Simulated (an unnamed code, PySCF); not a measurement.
C$_{2}$H$_{5}$ (SMILES [CH2-]C), charge -1, singlet, geometry from GFN2-xTB, with bond 5-2 at 2.4 times its length. Base run: CASSCF(6,5)/6-31G run with PySCF.

PySCF was given this input:
```python
from pyscf import gto, scf, mcscf
import numpy

mol = gto.Mole()
mol.atom = '''
    C    -0.01030605    0.12039198    0.84239216
    C     0.00777321    0.03042594   -0.68103923
    H    -0.90060325   -0.50218287    1.18466735
    H     0.87721669   -0.49440679    1.20530634
    H     0.03205255   -2.42854595   -1.84597689
    H    -0.87309007    0.53904978   -1.10608662
    H     0.89378407    0.54677798   -1.08557470
'''
mol.basis = '6-31g'
mol.charge = -1
mol.verbose = 4
mol.build()

mf = scf.RHF(mol)
mf.kernel()
mc = mcscf.CASSCF(mf, 5, 6)
mc.fix_spin_(ss=0.0)
mc.kernel()
occ = numpy.linalg.eigvalsh(mc.fcisolver.make_rdm1(mc.ci, mc.ncas, mc.nelecas))[::-1]
ss = mc.fcisolver.spin_square(mc.ci, mc.ncas, mc.nelecas)[0]
print('natural occupations', occ.round(4), ' <S^2>', round(ss, 4))
```

Programs used: unnamed code, PySCF; a row that names a program was run with it.

The base run was repeated with changes; each row names its change, and settings that it needs were set with it.

| change | ΔE vs base (kcal/mol) | natural occupations | <S^2> of the state |
|---|---|---|---|
| base | 0.000 | 1.99 1.97 1.86 0.15 0.03 | 0.00 |
| correction = SC-NEVPT2 | -95.6 | 1.99 1.97 1.86 0.15 0.03 | 0.00 |
| active space = 10 electrons, 8 orbitals | (withheld) | (withheld) | 0.00 |
| code = unnamed | 0.004 | - | - |
| orbitals = fixed (CASCI); correction = SC-NEVPT2 | (withheld) | (withheld) | 0.00 |
| start = MP2 natural orbitals | 0.000 | 1.99 1.97 1.86 0.15 0.03 | 0.00 |
| fix_spin_ = off | 0.000 | 1.99 1.97 1.86 0.15 0.03 | 0.00 |
| state_average = 2 states | 4.34 | - | - |
| active space = 2 electrons, 2 orbitals | 25.08 | 1.72 0.28 | 0.00 |
| active space = 8 electrons, 7 orbitals | -9.92 | 2.00 1.97 1.94 1.87 0.17 0.03 0.01 | 0.00 |
| active space = 6 electrons, 8 orbitals | (withheld) | (withheld) | 0.00 |

What belongs in the gaps?


- active space = 10 electrons, 8 orbitals, ΔE vs base (kcal/mol): -15.12
- active space = 10 electrons, 8 orbitals, natural occupations: 2.00 1.99 1.98 1.97 1.87 0.15 0.03 0.02
- orbitals = fixed (CASCI); correction = SC-NEVPT2, ΔE vs base (kcal/mol): -97.6
- orbitals = fixed (CASCI); correction = SC-NEVPT2, natural occupations: 2.00 1.96 1.91 0.13 0.00
- active space = 6 electrons, 8 orbitals, ΔE vs base (kcal/mol): -11.69
- active space = 6 electrons, 8 orbitals, natural occupations: 1.97 1.91 1.87 0.20 0.02 0.01 0.01 0.00

Active orbitals are taken around the Fermi level unless the row says otherwise; CASSCF can end in different local minima, and two programs can end on different orbitals. State-averaged rows give the lowest state.
